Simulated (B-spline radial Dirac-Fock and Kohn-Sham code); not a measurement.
## Subshell cross sections of Pa⁴⁺, photon energy 284 eV

System: Pa⁴⁺ in the configuration [Rn] 5f1.

Input of the calculation (task.json; shells as n, l, electrons):

```json
{"items": [{
  "Z": 91,
  "q": 4,
  "cfg": [[1, 0, 2], [2, 0, 2], [2, 1, 6], [3, 0, 2], [3, 1, 6], [3, 2, 10], [4, 0, 2], [4, 1, 6], [4, 2, 10], [4, 3, 14], [5, 0, 2], [5, 1, 6], [5, 2, 10], [5, 3, 1], [6, 0, 2], [6, 1, 6]],
  "A": 231,
  "rrms": 5.6995,
  "do": ["binding", "quiet", "photo"],
  "hv": [28.0, 77.1, 113.0, 204.0, 213.0, 284.0, 426.0, 492.0, 641.0, 1060.0, 1300.0, 2100.0, 2760.0, 7760.0, 7900.0, 10400.0, 15200.0, 22300.0, 29500.0, 29900.0, 30800.0, 79200.0, 108000.0, 115000.0]
}]}
```

Run with: `python xray_run.py task.json out`

Calculated with a radial B-spline solver, using the independent-particle Dirac-Slater model, thresholds from Dirac-Fock. The asymmetry parameter β is from the dipole term alone. Kinetic energies are from the vacuum level. Open shells are spread statistically over j, without multiplet splitting.

The last column is dσ/dΩ = σ/(4π) · [1 − (β/2) P₂(cos θ)] at θ = 0° from the beam of unpolarised light.

```csv
subshell,electrons,binding (eV),kinetic (eV),σ (kb),β,dσ/dΩ (kb/sr)
5p3/2,4,243.5,40.48,?,?,?
5d3/2,4,145.2,138.8,87.8,-0.36,8.23
5d5/2,6,137.7,146.3,143,-0.63,15.0
5f5/2,0.43,43.16,240.8,9.28,-0.32,0.857
5f7/2,0.57,42.46,241.5,13.4,-0.24,1.19
6s,2,90.25,193.8,23.1,1.12,0.806
6p1/2,2,68.71,215.3,17.4,0.01,1.38
6p3/2,4,59.14,224.9,55.9,0.08,4.27
```

Problem. What are σ and β for 5p3/2?

Solution. σ = 240 kb, the largest of all subshells and 41 % of the total, and β = -0.59, which gives dσ/dΩ = 24.8 kb/sr.

Run: 8.7 s of CPU time on 1 thread of Intel(R) Xeon(R) Platinum 8488C (shared host), peak memory 0.49 GiB.
